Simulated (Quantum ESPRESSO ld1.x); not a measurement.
Task: These are the eigenvalues of the occupied orbitals of an atom or ion with whole-number occupations (eV). All-electron calculation, scalar-relativistic Kohn-Sham, LDA (Slater exchange, Perdew-Zunger correlation), spin-polarised, spherical densities, point nucleus. Program: ld1.x of Quantum ESPRESSO 7.5.

| orbital | eigenvalue |
|---|---|
| 1s up | -103745.925 |
| 1s down | -103745.512 |
| 2s up | -22998.461 |
| 2s down | -22985.270 |
| 2p up | -20286.239 |
| 2p down | -20275.097 |
| 3s up | -8872.297 |
| 3s down | -8856.841 |
| 3p up | -8089.653 |
| 3p down | -8074.387 |
| 3d up | -7466.331 |

Which element is it, and in what charge state? The configuration may be excited. Open shells, if any, are filled with parallel spins first.

Result: Z = 86, radon, charge +66: Rn66+ in [Ar] 3d2. The list shows which subshells hold electrons but not how many an open one holds; the 1s level, -3812.6 hartree, gives Z - s = 87.3 by -(Z - s)^2/2, which with screening and relativity narrows Z to a few neighbours, and the depths of the outer levels then fix element, charge and occupations together.

Run time: the calculation behind this took 0.72 s of wall time on one thread of Intel Xeon at 2.6 GHz. The host was shared with other jobs, which can slow a run.
